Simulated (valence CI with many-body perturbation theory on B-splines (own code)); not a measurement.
# At⁸⁰⁺: calculated level list

Method: relativistic CI+MBPT: three valence electrons over a frozen Dirac-Fock core [He], a basis of 11 s, 11 p, 10 d, 8 f, 5 g, 2 h functions for each j, with the one-electron correlation potential Σ1, the two-electron term Σ2, the three-electron term Σ3, Breit, model QED; selected CI, second order for the rest, scaled by the run's own slope (own B-spline code, finite nucleus).

No measured spectrum was set against this ion. As an estimate, large intervals hold to a few tenths of a per cent, small ones and those within an open d or f shell to about a per cent.

Levels 136 to 180 of 208, with energies above the lowest level, (2s^2 2p1/2) J=1/2. "Leading %" is the weight of the configuration and term that name the level; weights of strongly mixed levels are sums over their largest components and can fall short, so below about 35 % the name and the second component can differ from the true leading terms, or belong to a minority configuration. In the jj column 3d3/2^4 stands for four electrons in 3d with j = 3/2. Lifetimes count E1, E2, E3, M1 and M2 decay at the calculated energies, and are blank where another channel may lead or the interval is too uncertain; long ones can be off by a factor of two.

| No. | Configuration | Term | J | E (× 10³ cm⁻¹) | Leading % | Lifetime | Second component | Leading jj |
| --- | --- | --- | --- | --- | --- | --- | --- | --- |
| 136 | 2s 2p 4f | 2G | 9/2 | 167170 | 42 | 1.62 fs | 32 % 2s 2p 4f 4G | 2s 2p1/2 4f7/2 (100 %) |
| 137 | 2s 2p 4f | 4D | 7/2 | 167180 | 30 | 1.62 fs | 30 % 2s 2p 4f 2F | 2s 2p1/2 4f7/2 (100 %) |
| 138 | 2s 2p 4f | 2D | 5/2 | 167190 | 41 | 1.62 fs | 27 % 2s 2p 4f 2F | 2s 2p1/2 4f7/2 (100 %) |
| 139 | 2p2 4p | 2P° | 3/2 | 168720 | 36 | 2.11 fs | 19 % 2p2 4p 4D° | 2p1/2^2 4p3/2 (98 %) |
| 140 | 2p2 4d | 2D | 3/2 | 168890 | 44 | 2.22 fs | 31 % 2p2 4d 4F | 2p1/2^2 4d3/2 (98 %) |
| 141 | 2p2 4d | 2D | 5/2 | 169650 | 37 | 800 as | 17 % 2p2 4d 4D | 2p1/2^2 4d5/2 (98 %) |
| 142 | 2p2 3s | 4P | 5/2 | 169650 | 66 | 3.50 fs | 34 % 2p2 3s 2D | 2p3/2^2 3s (100 %) |
| 143 | 2p2 4f | 2F° | 5/2 | 169710 | 42 | 1.59 fs | 29 % 2p2 4f 4G° | 2p1/2^2 4f5/2 (98 %) |
| 144 | 2p2 3s | 2P | 3/2 | 169770 | 55 | 1.41 fs | 34 % 2p2 3s 2D | 2p3/2^2 3s (100 %) |
| 145 | 2p2 4f | 2F° | 7/2 | 170050 | 38 | 1.64 fs | 17 % 2p2 4f 2G° | 2p1/2^2 4f7/2 (98 %) |
| 146 | 2p2 3s | 2S | 1/2 | 170360 | 68 | 2.18 fs | 21 % 2p2 3s 4P | 2p3/2^2 3s (100 %) |
| 147 | 2p2 3p | 4P° | 3/2 | 170530 | 28 | 715 as | 19 % 2p2 3p 4S° | 2p3/2^2 3p1/2 (100 %) |
| 148 | 2p2 3p | 2D° | 5/2 | 170540 | 38 | 714 as | 26 % 2p2 3p 2F° | 2p3/2^2 3p1/2 (100 %) |
| 149 | 2p2 3p | 2P° | 1/2 | 171190 | 75 | 712 as | 18 % 2p2 3p 4D° | 2p3/2^2 3p1/2 (100 %) |
| 150 | 2p2 3p | 4D° | 7/2 | 176960 | 66 | 1.20 fs | 34 % 2p2 3p 2F° | 2p3/2^2 3p3/2 (100 %) |
| 151 | 2p2 3p | 2D° | 5/2 | 176960 | 52 | 1.17 fs | 38 % 2p2 3p 4P° | 2p3/2^2 3p3/2 (100 %) |
| 152 | 2p2 3p | 2P° | 1/2 | 176980 | 53 | 1.14 fs | 36 % 2p2 3p 2S° | 2p3/2^2 3p3/2 (100 %) |
| 153 | 2p2 3p | 2P° | 3/2 | 177480 | 61 | 1.19 fs | 15 % 2p2 3p 2D° | 2p3/2^2 3p3/2 (100 %) |
| 154 | 2p2 3d | 2F | 7/2 | 177690 | 39 | 347 as | 30 % 2p2 3d 2G | 2p3/2^2 3d3/2 (100 %) |
| 155 | 2p2 3d | 2D | 3/2 | 177690 | 29 | 336 as | 27 % 2p2 3d 4P | 2p3/2^2 3d3/2 (100 %) |
| 156 | 2p2 3d | 4D | 5/2 | 177700 | 28 | 322 as | 25 % 2p2 3d 2F | 2p3/2^2 3d3/2 (99 %) |
| 157 | 2p2 3d | 4P | 1/2 | 177740 | 51 | 272 as | 23 % 2p2 3d 2P | 2p3/2^2 3d3/2 (100 %) |
| 158 | 2p2 3p | 2P° | 3/2 | 177770 | 62 | 1.16 fs | 14 % 2p2 3p 2D° | 2p3/2^2 3p3/2 (100 %) |
| 159 | 2p2 3d | 2D | 3/2 | 178370 | 71 | 340 as | 13 % 2p2 3d 4F | 2p3/2^2 3d3/2 (99 %) |
| 160 | 2s2 5s | 2S | 1/2 | 179030 | 98 | 4.11 fs |  | 2s^2 5s (98 %) |
| 161 | 2p2 3d | 4F | 9/2 | 179190 | 66 | 10.6 fs | 34 % 2p2 3d 2G | 2p3/2^2 3d5/2 (100 %) |
| 162 | 2p2 3d | 2F | 7/2 | 179190 | 51 | 10.3 fs | 39 % 2p2 3d 4D | 2p3/2^2 3d5/2 (100 %) |
| 163 | 2s2 5p | 2P° | 1/2 | 179210 | 98 | 5.89 fs |  | 2s^2 5p1/2 (98 %) |
| 164 | 2p2 3d | 2P | 1/2 | 179340 | 63 | 602 as | 23 % 2p2 3d 2S | 2p3/2^2 3d5/2 (100 %) |
| 165 | 2p2 3d | 2D | 5/2 | 179590 | 58 | 280 as | 15 % 2p2 3d 2F | 2p3/2^2 3d5/2 (100 %) |
| 166 | 2p2 3d | 2P | 3/2 | 179600 | 45 | 238 as | 25 % 2p2 3d 2D | 2p3/2^2 3d5/2 (99 %) |
| 167 | 2p2 3d | 2D | 5/2 | 180000 | 67 | 453 as | 11 % 2p2 3d 2F | 2p3/2^2 3d5/2 (100 %) |
| 168 | 2s2 5p | 2P° | 3/2 | 180600 | 98 | 10.1 fs |  | 2s^2 5p3/2 (98 %) |
| 169 | 2s2 5d | 2D | 3/2 | 180710 | 98 | 1.30 fs |  | 2s^2 5d3/2 (98 %) |
| 170 | 2s 2p 5s | 4P° | 1/2 | 180850 | 72 | 4.36 fs | 28 % 2s 2p 5s 2P° | 2s 2p1/2 5s (100 %) |
| 171 | 2s 2p 5p | 4D | 1/2 | 181010 | 62 | 3.50 fs | 22 % 2s 2p 5p 2P | 2s 2p1/2 5p1/2 (100 %) |
| 172 | 2s2 5d | 2D | 5/2 | 181090 | 98 | 1.54 fs |  | 2s^2 5d5/2 (98 %) |
| 173 | 2s2 5f | 2F° | 5/2 | 181140 | 98 | 2.96 fs |  | 2s^2 5f5/2 (98 %) |
| 174 | 2s 2p 5s | 4P° | 3/2 | 181150 | 57 | 4.22 fs | 42 % 2s 2p 5s 2P° | 2s 2p1/2 5s (100 %) |
| 175 | 2s 2p 5s | 2P° | 1/2 | 181190 | 83 | 4.59 fs | 17 % 2s 2p 5s 4P° | 2s 2p1/2 5s (100 %) |
| 176 | 2s 2p 5p | 4D | 3/2 | 181310 | 39 | 3.09 fs | 35 % 2s 2p 5p 2D | 2s 2p1/2 5p1/2 (100 %) |
| 177 | 2s2 5f | 2F° | 7/2 | 181320 | 98 | 3.10 fs |  | 2s^2 5f7/2 (98 %) |
| 178 | 2s2 5g | 2G | 7/2 | 181320 | 98 | 5.29 fs |  | 2s^2 5g7/2 (98 %) |
| 179 | 2s 2p 5p | 4P | 1/2 | 181360 | 38 | 4.42 fs | 20 % 2s 2p 5p 2P | 2s 2p1/2 5p1/2 (100 %) |
| 180 | 2s2 5g | 2G | 9/2 | 181430 | 98 | 5.39 fs |  | 2s^2 5g9/2 (98 %) |

Where two levels of one J and parity lie close, their mixing, g and order are uncertain.

Time and hardware: the calculation behind this took 77 s (wall time) on one thread of Arm Neoverse V2. The host was shared with other jobs.
